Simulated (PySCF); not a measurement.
Cost against size for one kind of job: PySCF 2.14.0, density-fitted response routines, B3LYP/pcJ-1 indirect spin-spin coupling, non-relativistic, gas phase. Hardware: an Arm Neoverse N1 with one thread, shared host. The host was shared with other jobs, so the times are rough. Peak memory is the resident size of the whole Python process, interpreter and libraries included.

```csv
species (SMILES),atoms,electrons,basis functions,SCF cycles,wall time,peak memory
F/C=C1C=C/1CCF,14,60,276,14,2.3 min,1.1 GiB
C=C(F)/C=C/C=C/F,14,60,276,14,?,?
FC1(F)C=C[C@@H]2C[C@@H]21,14,60,276,14,?,?
C=C/C(F)=C(/F)C=C,14,60,276,14,2.1 min,1.1 GiB
FC1=C(F)CCC=C1,14,60,276,14,2.2 min,1.1 GiB
F/C=C1C=C\1CCF,14,60,276,14,?,?
C=C/C=C/C=C(F)F,14,60,276,15,2.2 min,1.1 GiB
```

Q: Estimate the withheld figures.

A: `C=C(F)/C=C/C=C/F`: 2.1 min, 1.1 GiB; `FC1(F)C=C[C@@H]2C[C@@H]21`: 2.1 min, 1.1 GiB; `F/C=C1C=C\1CCF`: 2.1 min, 1.1 GiB.
